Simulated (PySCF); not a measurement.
CH4, SMILES C. Heavy atoms are numbered as in [CH4:1]. Hydrogens are named by the atom that carries them.

Geometry optimised at PBE-D3(BJ)/def2-TZVPD.

The numbers are results of CAM-B3LYP/def2-TZVPD in PySCF, not measurements.

Mulliken values depend strongly on the basis, most of all with diffuse functions as here. ESP charges are fitted to the potential on shells at 1.4 to 2.0 van der Waals radii. Atomic charges (e), one atom of each kind:

```csv
atom,IAO,meta-Löwdin,Mulliken,ESP fit
C1 (CH4),-0.58,-0.47,-0.92,-0.70
H on C1,0.15,0.12,0.23,0.17
```
